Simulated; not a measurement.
Species: Es. Configuration: [Rn] 5f11 7s2. All-electron calculation, Dirac Kohn-Sham, PBE, spin-unpolarised, spherical densities, point nucleus; open shells fill j = l - 1/2 first. Program: a radial shooting solver on a logarithmic mesh with Libxc functionals.

Unscreened Slater integrals over Kohn-Sham orbitals (cm^-1). Large and small components are both included.

F0(5f7/2,5f7/2): 169870
F2(5f7/2,5f7/2): 82231
F4(5f7/2,5f7/2): 53150
F6(5f7/2,5f7/2): 38852
F0(5f7/2,7s1/2): 65159
G3(5f7/2,7s1/2): 3532.3
F0(5f7/2,5f5/2): 173310
F2(5f7/2,5f5/2): 84134
F4(5f7/2,5f5/2): 54456
G2(5f7/2,5f5/2): 83993
G4(5f7/2,5f5/2): 54384
G6(5f7/2,5f5/2): 39785
F0(5f7/2,6p3/2): 130910
F2(5f7/2,6p3/2): 55444
G2(5f7/2,6p3/2): 35940
G4(5f7/2,6p3/2): 26247
F0(7s1/2,7s1/2): 50945
F0(7s1/2,5f5/2): 65378
G3(7s1/2,5f5/2): 3160.0
F0(7s1/2,6p3/2): 63271
G1(7s1/2,6p3/2): 7486.2
F0(5f5/2,5f5/2): 176910
F2(5f5/2,5f5/2): 86222
F4(5f5/2,5f5/2): 55908
F0(5f5/2,6p3/2): 132440
F2(5f5/2,6p3/2): 55023
G2(5f5/2,6p3/2): 34261
G4(5f5/2,6p3/2): 25248
F0(6p3/2,6p3/2): 115010
F2(6p3/2,6p3/2): 62362

The calculation behind this needed 0.31 s of wall time on one thread (processor not recorded).
